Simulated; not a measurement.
Series: 14-atom H-ended GeSn nanodots. All species are isolated molecules in the gas phase. Each species was relaxed from one start; no search for lower structures was made at this level. In the def2 sets, heavy atoms carry core potentials. All members: neutral, multiplicity 1. Level: PBE0-D3(BJ)/def2-SVP // PBE-D3(BJ)/def2-SVP.  The sites of the replaced atoms aren't shown; other arrangements give other values.

| species | k (number of Sn atoms) | HOMO–LUMO gap (eV) |
|---|---|---|
| Ge14H20 nanodot | 0 | 6.22 |
| Ge13Sn1H20 nanodot, form with Sn on one chosen set of sites | 1 | 6.02 |
| Ge12Sn2H20 nanodot, form with Sn on one chosen set of sites | 2 | withheld |
| Ge11Sn3H20 nanodot, form with Sn on one chosen set of sites | 3 | 5.85 |
| Ge10Sn4H20 nanodot, form with Sn on one chosen set of sites | 4 | 5.84 |
| Ge6Sn8H20 nanodot, form with Sn on one chosen set of sites | 8 | 5.29 |

Question: Fit HOMO–LUMO gap = a + b·x to the 5 complete rows by least squares, with x = k, the number of Sn atoms. Give a, b and the rms residual, and predict the withheld value.

Answer: Means of the 5 rows: x̄ = 3.2, ȳ = 5.844 eV. Σ(x − x̄)² = 38.8 and Σ(x − x̄)(y − ȳ) = -4.254, so b = -0.110 and a = ȳ − b·x̄ = 6.196 eV. The rms residual is 0.051 eV. At x = 2 the line gives 5.98 eV. The run for Ge12Sn2H20 nanodot, form with Sn on one chosen set of sites gave 5.93 eV, so the line is off by 0.05 eV, within twice the rms residual.

Codes: unnamed code.
